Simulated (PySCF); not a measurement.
Compound: C₉H₉N.
SMILES with atom numbers: `[CH:1]#[C:2]/[C:3]([C:4]#[N:5])=[CH:6]/[CH2:7][C:8](=[CH2:9])[CH3:10]` (hydrogens: H11 on C1; H12 on C6; H13, H14 on C7; H15, H16 on C9; H17, H18, H19 on C10)

The same species was optimised twice, with GFN2-xTB and with PBE0-D3(BJ)/def2-SVP (PySCF), and the same property calculations (PySCF, gas phase) were run on both structures.

| coordinate | GFN2-xTB | PBE0-D3(BJ)/def2-SVP | change |
| --- | --- | --- | --- |
| C3–C4 (Å) | 1.419 | 1.439 | +0.020 |
| C8=C9 (Å) | 1.322 | 1.337 | +0.015 |
| C4≡N5 (Å) | 1.146 | 1.159 | +0.013 |
| C1≡C2 (Å) | 1.200 | 1.212 | +0.012 |
| C3=C6 (Å) | 1.344 | 1.355 | +0.011 |
| C2–C3 (Å) | 1.418 | 1.429 | +0.011 |
| C7–C8 (Å) | 1.514 | 1.516 | +0.002 |
| C8–C10 (Å) | 1.496 | 1.498 | +0.002 |
| C6–C7 (Å) | 1.491 | 1.491 | 0.000 |
| C2–C3–C4 (°) | 114.4 | 116.9 | +2.5 |
| C4–C3–C6 (°) | 122.2 | 120.2 | -2.0 |
| C6–C7–C8 (°) | 109.7 | 111.2 | +1.5 |
| C1–C2–C3 (°) | 178.2 | 179.5 | +1.3 |
| C3–C6–C7 (°) | 124.4 | 125.7 | +1.3 |
| C7–C8–C10 (°) | 115.0 | 115.7 | +0.7 |
| C7–C8–C9 (°) | 121.8 | 121.2 | -0.6 |
| C2–C3–C6 (°) | 123.4 | 122.8 | -0.6 |
| C3–C6–C7–C8 (°) | -115 | -109 | +6 |
| C6–C7–C8–C9 (°) | -100 | -111 | -11 |

Rotational constants: A = 2177, B = 769.8, C = 652.4 MHz (GFN2-xTB) against A = 2137, B = 768.5, C = 653.7 MHz (PBE0-D3(BJ)/def2-SVP). Point groups within 0.08 Å: C1 and C1.

On the GFN2-xTB structure: HOMO (eV) -7.50 [PBE0/pcSseg-1]; LUMO (eV) -1.99 [PBE0/pcSseg-1]; dipole (D) 3.76 [PBE0/pcSseg-1]; GIAO shielding of C1 (ppm) 97.2 [PBE0/pcSseg-1]; GIAO shielding of C2 (ppm) 104.4 [PBE0/pcSseg-1]; GIAO shielding of C3 (ppm) 84.6 [PBE0/pcSseg-1]; GIAO shielding of C4 (ppm) 67.2 [PBE0/pcSseg-1]; GIAO shielding of N5 (ppm) -55.5 [PBE0/pcSseg-1]; GIAO shielding of C6 (ppm) 16.5 [PBE0/pcSseg-1]; GIAO shielding of C7 (ppm) 140.1 [PBE0/pcSseg-1]; GIAO shielding of C8 (ppm) 36.4 [PBE0/pcSseg-1].

What do these properties become on the PBE0-D3(BJ)/def2-SVP structure?

```
                                    property          level  on GFN2-xTB  on PBE0-D3(BJ)/def2-SVP  change
                                   HOMO (eV)  PBE0/pcSseg-1        -7.50                    -7.50    0.00
                                   LUMO (eV)  PBE0/pcSseg-1        -1.99                    -2.06   -0.07
                                  dipole (D)  PBE0/pcSseg-1         3.76                     3.77   +0.01
energy, GFN2-xTB geometry as zero (kcal/mol)  PBE0/pcSseg-1          0.0                     -0.9    -0.9
                  GIAO shielding of C1 (ppm)  PBE0/pcSseg-1         97.2                     95.3    -1.9
                  GIAO shielding of C2 (ppm)  PBE0/pcSseg-1        104.4                    104.3    -0.1
                  GIAO shielding of C3 (ppm)  PBE0/pcSseg-1         84.6                     80.0    -4.6
                  GIAO shielding of C4 (ppm)  PBE0/pcSseg-1         67.2                     65.0    -2.2
                  GIAO shielding of N5 (ppm)  PBE0/pcSseg-1        -55.5                    -60.8    -5.3
                  GIAO shielding of C6 (ppm)  PBE0/pcSseg-1         16.5                     12.9    -3.6
                  GIAO shielding of C7 (ppm)  PBE0/pcSseg-1        140.1                    139.4    -0.7
                  GIAO shielding of C8 (ppm)  PBE0/pcSseg-1         36.4                     34.3    -2.1
```

The heavy atoms differ by 0.092 Å rms after alignment. Among bonds between heavy atoms C3–C4 changes most (+0.020 Å). Changes are differences of the printed values. Neither structure is proved a minimum here.

The values belong to the conformer `[CH:1]#[C:2]/[C:3]([C:4]#[N:5])=[CH:6]/[CH2:7][C:8](=[CH2:9])[CH3:10]`: C3–C6–C7–C8 -109°, C6–C7–C8–C9 -111°.

Wall time of the runs with 19 atoms in the input: PBE0/pcSseg-1 NMR shielding (2 runs), 40 to 42 s each; PBE0-D3(BJ)/def2-SVP geometry optimisation, 2.8 min. They ran on one thread (processor not recorded). This isn't a like-for-like benchmark.
